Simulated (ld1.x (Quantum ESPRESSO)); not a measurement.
**How hard is this plutonium (Pu) RRKJ potential?**

| Item | Value |
| --- | --- |
| Element | Pu (Z = 94) |
| Generator | ld1.x (Quantum ESPRESSO) 7.5 |
| Type | norm-conserving RRKJ (Kleinman–Bylander form) |
| Functional | PBE |
| Relativity | scalar-relativistic |
| Frozen core | [Xe] 4f14 5d10 |
| Valence charge | 16 |
| Reference configuration | 5f5 6s2 6p6 6d1 7s2 7p0 |
| Partial waves | 6s (bound): rc 2.40 bohr; 6p (bound): rc 2.20 bohr; 5f (bound): rc 1.55 bohr; 6d (bound): rc 3.60 bohr |
| Local potential | the d channel |
| Core correction | none |

Occupied shells without a wave of their own: 7s. They enter only through the test configuration that unscreens the potential.

The pseudo-atom Hamiltonian at the reference potential is diagonalised in spherical Bessel functions j_l(qr) that vanish at 20 bohr, with q² up to the cutoff. All-electron valence levels (Ry): 6s -3.8223, 7s -0.3216, 6p -1.8143, 7p -0.0828, 5f -0.3787, 6d -0.1607.

**Question.** How do the lowest levels (Ry) of each channel move with the cutoff, and are there ghosts?

**Answer.**

| cutoff (Ry) | s #1 | s #2 | s #3 | p #1 | p #2 | f #1 | d #1 | d #2 | Σ f·Δε (mRy) |
| --- | --- | --- | --- | --- | --- | --- | --- | --- | --- |
| 8 | -3.7830 | -0.4119 | -0.0160 | -1.7432 | -0.0814 | 0.0949 | -0.1537 | 0.0504 | 2890.0 |
| 12 | -3.8078 | -0.4162 | -0.0170 | -1.7494 | -0.0830 | 0.0949 | -0.1605 | 0.0498 | 2787.9 |
| 18 | -3.8218 | -0.4163 | -0.0171 | -1.7859 | -0.0840 | 0.0949 | -0.1606 | 0.0498 | 2540.2 |
| 25 | -3.8221 | -0.4164 | -0.0171 | -1.8115 | -0.0850 | 0.0948 | -0.1607 | 0.0498 | 2386.0 |
| 35 | -3.8223 | -0.4164 | -0.0171 | -1.8141 | -0.0851 | 0.0947 | -0.1607 | 0.0498 | 2368.9 |
| 40 | -3.8223 | -0.4164 | -0.0171 | -1.8142 | -0.0851 | 0.0944 | -0.1607 | 0.0498 | 2367.4 |
| 50 | -3.8223 | -0.4164 | -0.0171 | -1.8143 | -0.0851 | -0.0841 | -0.1607 | 0.0498 | 1473.7 |
| 60 | -3.8223 | -0.4164 | -0.0171 | -1.8143 | -0.0851 | -0.2803 | -0.1607 | 0.0498 | 492.5 |
| 80 | -3.8223 | -0.4164 | -0.0171 | -1.8144 | -0.0851 | -0.3763 | -0.1607 | 0.0498 | 12.4 |
| 100 | -3.8223 | -0.4164 | -0.0171 | -1.8144 | -0.0851 | -0.3786 | -0.1607 | 0.0498 | 0.9 |
| 120 | -3.8223 | -0.4164 | -0.0171 | -1.8144 | -0.0851 | -0.3787 | -0.1607 | 0.0498 | 0.3 |
| 400 | -3.8223 | -0.4164 | -0.0171 | -1.8144 | -0.0851 | -0.3788 | -0.1607 | 0.0498 | 0.0 |

Result: no extra level below or beside the all-electron valence levels (s, p, f, d tested); 10 mRy is reached at 90 Ry and 1 mRy at 100 Ry.

The potential misses its own reference levels by up to 1.3 eV, so it is not fit for use. No test is counted, since the test run did not reproduce the reference configuration.

The run behind this took 9.1 s on one thread (processor not recorded).
